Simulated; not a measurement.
All-electron atom: Ac7+ in [Hg] 6p2 (the NIST ground configuration).

Calculated with a radial shooting solver on a logarithmic mesh with Libxc functionals: non-relativistic Kohn-Sham, LDA (Slater exchange, Perdew-Wang correlation), spin-unpolarised, spherical densities, point nucleus; relativity is left out, which matters for an element this heavy.

Energy parts (eV):
| part | energy |
|---|---|
| total | -645070.15 |
| kinetic | 644888.48 |
| electron-nucleus | -1524582.74 |
| Hartree | 245509.33 |
| exchange-correlation | -10885.23 |

Orbitals (lengths in bohr, moments of r in powers of bohr; <r^-3> diverges for s and p1/2; r(max) is where P^2 peaks):
| orbital | occ. | eigenvalue (eV) | r(max) | <r^4> | <r^-3> |
|---|---|---|---|---|---|
| 1s | 2 | -93770.84 | 0.01129 | 3.754e-07 | - |
| 2s | 2 | -16204.58 | 0.06114 | 0.00005909 | - |
| 2p | 6 | -15664.24 | 0.04732 | 0.00003668 | 25350 |
| 3s | 2 | -4086.944 | 0.1657 | 0.001925 | - |
| 3p | 6 | -3823.939 | 0.1553 | 0.001675 | 5689 |
| 3d | 10 | -3331.109 | 0.1212 | 0.001078 | 1031 |
| 4s | 2 | -1061.649 | 0.3632 | 0.03849 | - |
| 4p | 6 | -942.0158 | 0.3602 | 0.03995 | 1439 |
| 4d | 10 | -719.1169 | 0.3483 | 0.04260 | 237.7 |
| 4f | 14 | -411.8341 | 0.2979 | 0.04710 | 59.37 |
| 5s | 2 | -286.2973 | 0.7563 | 0.7147 | - |
| 5p | 6 | -241.2890 | 0.7827 | 0.8809 | 330.2 |
| 5d | 10 | -163.3974 | 0.8516 | 1.499 | 44.56 |
| 6s | 2 | -101.5220 | 1.578 | 12.68 | - |
| 6p | 2 | -87.0907 | 1.699 | 17.43 | 73.07 |

The highest occupied level is 6p at -87.091 eV. The density falls to 0.001 e/bohr^3 at r = 3.18 bohr. Summed over all electrons, <r^2> = 35.22 bohr^2, which gives a Langevin (diamagnetic) susceptibility term of -27.9 x 10^-6 cm^3/mol. For comparison, the ionisation energy in NIST's Atomic Spectra Database is 99 eV (theoretical). In exact Kohn-Sham theory the highest level is minus the ionisation energy, but local and semilocal functionals leave it too shallow, through self-interaction and a potential that decays too fast; potentials with the right tail come closer. The electron density at the nucleus is 5.076e+05 e/bohr^3. Virial ratio -V/T = 2.00028.

Beside tabulated values, note that spin-unpolarised runs miss the spin-polarisation part of the exchange energy of open shells.

Timing: the calculation behind this needed 0.18 s of wall time on one thread (processor not recorded).
